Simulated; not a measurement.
Consider the ligand exchange at a Ge–O bond: `C#C[O][GeH2][SiH3]` + HCl → `[SiH3][GeH2][Cl]` + `C#CO`.

Calculated with an electronic-structure code (gas phase, PBE0-D4/def2-TZVP geometries, no zero-point term in ΔE). CBS: MP2 limit from def2 TZ/QZ plus the TZ coupled-cluster correction, frozen cores. This one scheme is used for every species. DFT in def2-TZVPP. For Ge outer-core shells are correlated without core-valence functions, which leaves a few kJ/mol of doubt a bond. Scalar relativity is left out up to krypton. One conformer a species, not always the lowest.

`C#C[O][GeH2][SiH3]`:

```xyz
11

C     0.081   -2.338   -0.896
C    -0.723   -1.444   -0.888
O    -1.575   -0.484   -0.874
Ge   -1.063    1.082   -0.049
Si    1.138    0.744    0.807
H     0.764   -3.151   -0.924
H    -1.187    2.137   -1.160
H    -2.158    1.309    1.005
H     1.137   -0.353    1.803
H     2.084    0.479   -0.301
H     1.504    2.022    1.477
```

HCl:

Z-matrix (Å, degrees):
```
Cl
H 1 1.279
```

`[SiH3][GeH2][Cl]`:

Z-matrix (Å, degrees):
```
Si
Ge 1 2.380
H 1 1.484 2 108.9
H 1 1.487 2 109.5 3 119.9
H 1 1.484 2 108.9 3 -120.1
Cl 2 2.169 1 106.5 3 60.1
H 2 1.537 1 114.0 3 176.6
H 2 1.537 1 114.0 3 -56.5
```

`C#CO`:

Cartesian coordinates in Å:
```
C -0.767 -0.560 -0.580
C -0.030 0.011 0.172
O 0.723 0.612 1.047
H -1.417 -1.064 -1.253
H 1.491 1.001 0.614
```

```json
{"level": "r2SCANh-D4", "ΔE (kcal/mol)": "-8.0"}
{"level": "RPA@PBE/def2-TZVPP", "ΔE (kcal/mol)": "-5.6"}
{"level": "HF/def2-QZVPP", "ΔE (kcal/mol)": "-10.1"}
{"level": "CCSD/CBS(def2)", "ΔE (kcal/mol)": "-8.0"}
```

Question: What does CCSD(T)/CBS give? (An estimate is asked.)

Answer: Computed: -7.3 kcal/mol. The listed levels differ from it by -0.7, 1.7, -2.8, -0.7 kcal/mol.

Largest T1 diagnostic among the species: 0.013.

In def2-TZVPP, CCSD(T) changes the Hartree–Fock value by +3.7 kcal/mol (the triples alone add +0.7 kcal/mol) and MP2 changes it by +3.9 kcal/mol. Leaving LDA and LC-ωPBE aside and taking each functional with its dispersion term where it has one, the values, not all of them listed here, spread over 2.5 kcal/mol, from HSE06-D4 to BLYP-D4. LDA lies +1.6 kcal/mol from PBE without D4. From PBE to PBE0 (25 % exact exchange), in def2-TZVPP and without D4, ΔE moves by −0.7 kcal/mol.

CCSD(T)/CBS has its own doubt, a few kJ/mol and more with outer-core shells, so smaller differences from it don't rank the levels.

Wall times of runs on species here (2 to 11 atoms): BLYP-D4/def2-TZVPP single point (4 runs), 0.2 to 4.1 s each on 2 to 4 threads; PBE0-D4/def2-TZVPP single point (4 runs), 0.2 to 6.5 s each on 2 to 4 threads; HSE06-D4/def2-TZVPP single point, 8 s on 2 threads; CCSD(T)/def2-QZVPP single point (2 runs), 0.95 to 33 s each on 2 to 4 threads; MP2/def2-QZVPP single point (2 runs), 34 to 39 s each on 2 to 4 threads; PBE0-D4/def2-TZVP vibrational analysis (4 runs), 1.5 s to 4 min each on 2 to 4 threads. They ran on Arm Neoverse V1 or Arm Neoverse V2 (where recorded). Some hosts were shared, and the program was a development build.
